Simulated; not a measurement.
**Question.** Name a neutral molecule of C, N, S, Zn and H with size of the dipole moment (B3LYP/def2-TZVPP) between 0.80 and 1.10 D and HOMO energy (PBE0/def2-TZVPP) between -6.85 and -6.55 eV (PBE0-D4/def2-TZVP geometry).

**Answer.** `C[S][Zn][NH2]` (0.99 D, -6.64 eV). Other molecules can fit too; these were computed, each in one conformer that needn't be the lowest.

B3LYP here is the variant with VWN-RPA as its local correlation; programs differ in this.

Wall times of runs on this molecule (9 atoms): PBE0-D4/def2-TZVPP single point, 3.1 s; PBE0-D4/def2-TZVP vibrational analysis, 2 min. They ran on 4 threads of Arm Neoverse V1. The hosts were shared, and the program was a development build.
